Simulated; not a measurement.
U V, configuration [Hg] 5f2 6p4 6f2 (not the ground configuration).

Method: scalar-relativistic Kohn-Sham, BLYP, spin-polarised, spherical densities, finite nucleus; open shells are filled with parallel spins first (spin-orbit coupling, left out, can overturn this in heavy ions); Fermi nuclear charge, rms radius 5.8571 fm; computed with a radial shooting solver on a logarithmic mesh with Libxc functionals.

Energy parts (eV):
part                       energy
total                  -760746.02
kinetic                 893447.58
electron-nucleus      -1920119.58
Hartree                 278745.01
exchange-correlation    -12819.03

Orbitals (lengths in bohr, moments of r in powers of bohr; r(max) is where P^2 peaks):
| orbital | occ. | eigenvalue (eV) | <r> | r(max) |
|---|---|---|---|---|
| 1s up | 1 | -115981.2 | 0.01366 | 0.008131 |
| 1s down | 1 | -115981.1 | 0.01366 | 0.008131 |
| 2s up | 1 | -21730.84 | 0.05733 | 0.04832 |
| 2s down | 1 | -21730.79 | 0.05733 | 0.04832 |
| 2p up | 3 | -18077.57 | 0.05340 | 0.04127 |
| 2p down | 3 | -18077.49 | 0.05340 | 0.04127 |
| 3s up | 1 | -5525.524 | 0.1479 | 0.1367 |
| 3s down | 1 | -5525.222 | 0.1479 | 0.1367 |
| 3p up | 3 | -4510.704 | 0.1521 | 0.1395 |
| 3p down | 3 | -4510.386 | 0.1521 | 0.1395 |
| 3d up | 5 | -3626.577 | 0.1383 | 0.1140 |
| 3d down | 5 | -3626.318 | 0.1383 | 0.1140 |
| 4s up | 1 | -1445.972 | 0.3203 | 0.3045 |
| 4s down | 1 | -1445.711 | 0.3203 | 0.3045 |
| 4p up | 3 | -1114.215 | 0.3449 | 0.3253 |
| 4p down | 3 | -1113.976 | 0.3449 | 0.3254 |
| 4d up | 5 | -779.2296 | 0.3580 | 0.3284 |
| 4d down | 5 | -778.9690 | 0.3580 | 0.3285 |
| 4f up | 7 | -424.1789 | 0.3545 | 0.2854 |
| 4f down | 7 | -423.8268 | 0.3545 | 0.2854 |
| 5s up | 1 | -361.0566 | 0.6670 | 0.6331 |
| 5s down | 1 | -359.9963 | 0.6662 | 0.6328 |
| 5p up | 3 | -258.3702 | 0.7504 | 0.7033 |
| 5p down | 3 | -257.0578 | 0.7490 | 0.7027 |
| 5d up | 5 | -149.8431 | 0.8788 | 0.7955 |
| 5d down | 5 | -148.1569 | 0.8755 | 0.7940 |
| 5f up | 2 | -51.5087 | 1.269 | 1.031 |
| 5f down | 0 | -49.1445 | 1.265 | 1.022 |
| 6s up | 1 | -95.6897 | 1.418 | 1.329 |
| 6s down | 1 | -92.9141 | 1.419 | 1.325 |
| 6p up | 3 | -68.4057 | 1.672 | 1.550 |
| 6p down | 1 | -65.7430 | 1.683 | 1.551 |
| 6f up | 2 | -19.6774 | 3.578 | 3.323 |

The highest occupied level is 6f up at -19.677 eV. The configuration is held as typed, so some empty levels lie below it. The density falls to 0.001 e/bohr^3 at r = 4.92 bohr. Spin moment in Bohr magnetons: 6.

The calculation behind this took 0.44 s (wall time) on one thread (processor not recorded).
